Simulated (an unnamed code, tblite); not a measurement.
Species of one formula, CH10AlNO5S²⁺ (singlet), each relaxed with PBE-D4/def2-SVP in the unnamed code.

The xTB rows come from tblite. Correlated methods freeze 17 core orbitals.

Other spin states weren't relaxed.

A:

```xyz
19

Al    0.042    0.001    0.082
C    -1.319   -0.028   -2.609
N    -0.765   -0.016   -1.514
O     0.930    0.019    1.843
O    -1.081    1.490    0.709
O     1.225   -1.487   -0.424
O     1.508    1.296   -0.339
O    -1.157   -1.288    1.034
S    -2.026   -0.044   -4.009
H     0.651   -0.506    2.622
H     1.716    0.556    2.079
H    -1.739    1.818    0.055
H    -1.148    2.026    1.528
H     1.092   -1.829   -1.337
H     1.930   -2.009    0.015
H     1.245    2.202   -0.616
H     2.193    1.020   -0.987
H    -1.210   -2.203    0.680
H    -2.089   -1.018    1.189
```

B:

```xyz
19

Al    0.132    0.149   -0.023
C     0.273   -1.378    2.363
N    -0.623   -2.144    2.450
O    -0.795    0.503   -1.722
O     0.722   -1.586   -0.740
O    -0.336    1.961    0.583
O     1.676    0.961   -0.985
O    -1.566   -0.627    0.499
S     1.387   -0.188    1.929
H    -0.389    0.899   -2.523
H    -1.687    0.168   -1.958
H     1.267   -2.171   -0.164
H     0.271   -2.160   -1.398
H    -0.135    2.193    1.519
H    -0.901    2.667    0.197
H     2.416    0.400   -1.308
H     2.065    1.830   -0.743
H    -2.347   -0.114    0.799
H    -1.430   -1.362    1.223
```

Question: Estimate which lies lowest at each level, and how far above it the others are (kcal/mol).

Answer: 
```
                 level    A     B
              GFN1-xTB  5.5   0.0
              GFN2-xTB  0.0  33.4
             HF/STO-3G  0.0  12.7
          HF/def2-TZVP  0.0  27.4
 LDA (SPW92)/def2-TZVP  0.0  22.5
       PBE-D4/def2-SVP  0.0  24.5
      PBE-D4/def2-TZVP  0.0  22.7
   r2SCAN-D4/def2-TZVP  0.0  25.2
      PBE0-D4/def2-SVP  0.0  25.2
     PBE0-D4/def2-TZVP  0.0  22.8
CAM-B3LYP-D4/def2-TZVP  0.0  24.0
     ωB97X-V/def2-TZVP  0.0  20.7
     RPA@PBE/def2-TZVP  0.0  21.6
         MP2/def2-TZVP  0.0  21.4
```
Point groups (tolerance 0.1 Å): A not assigned, B not assigned. From def2-SVP to def2-TZVP the PBE0 values move by up to 2.3 kcal/mol, so results in the small set are rough.

Run times (inputs of 19 atoms) on Arm Neoverse V2, for example: PBE0-D4/def2-SVP single point in the unnamed code (2 runs), 3.6 to 3.7 s each on 4 threads; PBE-D4/def2-TZVP single point in the unnamed code (2 runs), 5.5 s each on 4 threads; CAM-B3LYP-D4/def2-TZVP single point in the unnamed code (2 runs), 9.5 to 10 s each on 4 threads; MP2/def2-TZVP single point in the unnamed code (2 runs), 9.5 to 10 s each on 4 threads; wB97X-V/def2-TZVP single point in the unnamed code (2 runs), 19 s each on 4 threads. Each time covers all that its run computed. The hosts were shared, and the unnamed code was a development build.
